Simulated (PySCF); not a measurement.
C₆H₇NS₂Si.
Numbering: `[SiH3:1][S:2][c:3]1[cH:4][s:5][c:6]2[cH:7][cH:8][nH:9][c:10]12` (hydrogens: H11, H12, H13 on Si1; H14 on C4; H15 on C7; H16 on C8; H17 on N9)

Computed by this run: PBE0-D3(BJ)/def2-SVP geometry optimisation, gas phase (PySCF 2.14.0); density fitting, grid level 1; the optimiser is geomeTRIC in internal coordinates, started from a GFN2-xTB structure with every atom displaced at random (about 0.01 Å).

Step 0: E = -37339.8865 eV
```
atom  x, y, z in Å  |  force x, y, z in eV/Å
Si1     3.6999    0.2232    0.4436   -1.770   0.631   0.330
S2      2.2271    0.5532    1.9948   -0.103   0.116   0.177
C3      0.9242   -0.4864    1.3594    1.825   0.515   0.737
C4      1.0133   -1.8402    1.3507   -2.532   0.022  -1.146
S5     -0.4345   -2.5827    0.6466    0.402   0.538   0.171
C6     -1.1251   -1.0083    0.3752    0.795  -0.794   0.453
C7     -2.2625   -0.4042   -0.1527   -0.820   0.157  -0.470
C8     -2.0598    0.9539   -0.0195   -0.667   0.267  -0.108
N9     -0.8654    1.1954    0.5848    0.305  -0.126   0.015
C10    -0.2680   -0.0048    0.8272   -0.745   0.099  -0.378
H11     4.0141   -1.1696    0.4181    0.560  -1.187  -0.134
H12     3.0649    0.6651   -0.8069    0.047   0.019  -0.514
H13     4.7439    1.1180    0.8431    1.116   0.570   0.199
H14     1.7489   -2.4723    1.7237    1.608  -1.077   0.753
H15    -3.1317   -0.8975   -0.5769   -0.089   0.094  -0.067
H16    -2.7224    1.7705   -0.2872   -0.052   0.095  -0.053
H17    -0.4850    2.1032    0.8009    0.119   0.063   0.036
```

Step 1: E = -37340.1614 eV
```
atom  x, y, z in Å  |  force x, y, z in eV/Å
Si1     3.5868    0.3200    0.4456    0.103  -0.205   0.147
S2      2.2072    0.5265    2.0875    0.003  -0.019  -0.055
C3      0.9615   -0.5369    1.4073   -0.342   0.121  -0.046
C4      0.9563   -1.9091    1.3950    0.473  -0.452   0.208
S5     -0.4579   -2.6032    0.6689    0.019   0.033   0.073
C6     -1.1237   -1.0335    0.3824   -0.104   0.027  -0.082
C7     -2.2650   -0.3879   -0.1694    0.014  -0.073   0.040
C8     -2.0317    0.9663   -0.0313    0.137  -0.005   0.004
N9     -0.8084    1.1667    0.5622   -0.051  -0.014   0.013
C10    -0.2469   -0.0474    0.8262    0.131   0.127   0.005
H11     4.0274   -1.1076    0.3667    0.017   0.084  -0.050
H12     2.9821    0.7180   -0.8553   -0.059   0.059  -0.016
H13     4.7510    1.1894    0.7833    0.013   0.038  -0.043
H14     1.7380   -2.5720    1.8000   -0.299   0.273  -0.182
H15    -3.1519   -0.8418   -0.6023   -0.022  -0.007  -0.020
H16    -2.6545    1.8089   -0.3192   -0.035   0.029  -0.016
H17    -0.3882    2.0601    0.7773    0.001  -0.015   0.019
```

Step 2: E = -37340.1703 eV
```
atom  x, y, z in Å  |  force x, y, z in eV/Å
Si1     3.5798    0.3179    0.4439    0.005  -0.037   0.049
S2      2.2203    0.4828    2.1084    0.027   0.061  -0.033
C3      0.9471   -0.5464    1.4246    0.089   0.070   0.042
C4      0.9594   -1.9207    1.4185   -0.168   0.035  -0.015
S5     -0.4703   -2.6021    0.7118   -0.041  -0.090  -0.069
C6     -1.1268   -1.0325    0.3932    0.019  -0.072   0.004
C7     -2.2584   -0.3899   -0.1790    0.077   0.019   0.044
C8     -2.0120    0.9642   -0.0530   -0.096   0.123   0.003
N9     -0.8027    1.1708    0.5646   -0.043  -0.131  -0.081
C10    -0.2500   -0.0445    0.8363    0.195  -0.086   0.124
H11     4.0286   -1.0970    0.2872    0.012   0.015  -0.013
H12     2.9339    0.7718   -0.8220   -0.015   0.016   0.002
H13     4.7479    1.1870    0.7740   -0.002   0.012  -0.014
H14     1.7394   -2.5736    1.8130   -0.055   0.058  -0.020
H15    -3.1430   -0.8421   -0.6205    0.010   0.014  -0.010
H16    -2.6276    1.8071   -0.3599   -0.012  -0.002  -0.002
H17    -0.3836    2.0634    0.7838   -0.002  -0.005  -0.010
```

Question: Estimate the geometry and energy of step 3. (The exact step hangs on the optimiser's Hessian estimate; all steps are aligned on step 2, rigid shifts and turns removed.)

Answer: E = -37340.1736 eV, largest force 0.222 eV/Å
```
atom  x, y, z in Å  |  force x, y, z in eV/Å
Si1     3.5650    0.3377    0.4356   -0.040   0.045  -0.033
S2      2.2282    0.4600    2.1218    0.001  -0.040   0.008
C3      0.9477   -0.5702    1.4483    0.061  -0.021  -0.010
C4      0.9321   -1.9455    1.4465   -0.125   0.120  -0.024
S5     -0.4966   -2.6202    0.7297    0.017   0.045  -0.017
C6     -1.1250   -1.0416    0.4010   -0.045   0.037  -0.025
C7     -2.2404   -0.3813   -0.1823   -0.132  -0.065  -0.060
C8     -1.9878    0.9731   -0.0658    0.108  -0.179   0.077
N9     -0.7778    1.1530    0.5578    0.091   0.190   0.021
C10    -0.2377   -0.0633    0.8477   -0.102   0.023  -0.052
H11     4.0436   -1.0594    0.2327    0.006  -0.023   0.009
H12     2.8753    0.8081   -0.8028    0.011  -0.010   0.009
H13     4.7205    1.2307    0.7482   -0.013  -0.005   0.011
H14     1.6975   -2.6023    1.8453    0.118  -0.099   0.070
H15    -3.1255   -0.8249   -0.6317    0.004  -0.006  -0.002
H16    -2.5910    1.8225   -0.3819    0.029  -0.028   0.015
H17    -0.3463    2.0400    0.7750    0.012   0.016   0.005
```

The energy changes by -0.0034 eV. The first-order estimate −F·Δx gives -0.0135 eV and the mean of the old and new forces, exact on a quadratic surface, -0.0031 eV. The step makes an angle of 80° with the force vector and moves no atom by more than 0.072 Å.

The cost below is that of the whole optimisation. On one thread of an Arm Neoverse V1 (shared host), this took 3.9 min and 0.85 GiB of memory at its peak.
